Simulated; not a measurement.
Start from `[OH][Ga]([SiH3])[SH]` and change one atom or group to get `[CH3][Ga]([SiH3])[SH]`.

PBE0-D4/def2-TZVP geometries, multiplicity 1. Each molecule was computed in one conformer, which needn't be the lowest.

Scalar relativity is left out up to krypton.

```csv
property,`[OH][Ga]([SiH3])[SH]`
HOMO energy (ωB97M-V/def2-TZVPP) / eV,-9.88
size of the dipole moment (ωB97M-V/def2-TZVPP) / D,0.41
HOMO–LUMO gap (PBE/def2-TZVPP) / eV,4.39
size of the dipole moment (B3LYP/def2-TZVPP) / D,0.44
HOMO–LUMO gap (PBE0/def2-TZVPP) / eV,6.37
HOMO energy (PBE/def2-TZVPP) / eV,-6.45
```

What does the change do to each property? (An estimate is asked.)

The calculation gave: 
| property | `[CH3][Ga]([SiH3])[SH]` | shift |
| --- | --- | --- |
| HOMO energy (ωB97M-V/def2-TZVPP) / eV | -9.63 | 0.25 |
| size of the dipole moment (ωB97M-V/def2-TZVPP) / D | 1.87 | 1.46 |
| HOMO–LUMO gap (PBE/def2-TZVPP) / eV | 4.17 | -0.22 |
| size of the dipole moment (B3LYP/def2-TZVPP) / D | 1.85 | 1.41 |
| HOMO–LUMO gap (PBE0/def2-TZVPP) / eV | 6.07 | -0.30 |
| HOMO energy (PBE/def2-TZVPP) / eV | -6.38 | 0.07 |

With PBE0 the HOMO rises by 0.15 eV and the LUMO falls by 0.15 eV, so the gap narrows by about 0.30 eV. PBE moves the HOMO by 0.07 eV and ωB97M-V by 0.25 eV. Dipoles are sizes alone; their direction can turn.

Positive LUMOs are unbound, so they and the gaps depend on the basis.

B3LYP here is the variant with VWN-RPA as its local correlation; programs differ in this.

Wall-clock times of runs on species here (9 to 11 atoms): PBE0-D4/def2-TZVPP single point (2 runs), 3.3 to 3.4 s each; B97M-V/def2-TZVPP single point, 9 s; wB97M-V/def2-TZVPP single point (2 runs), 12 s each; PBE0-D4/def2-TZVP relaxation (2 runs), 46 to 74 s each; PBE0-D4/def2-TZVP vibrational analysis, 2.2 min. They ran on 4 threads of Arm Neoverse V1 or Arm Neoverse V2. The hosts were shared, so the times are rough. The program was a development build.
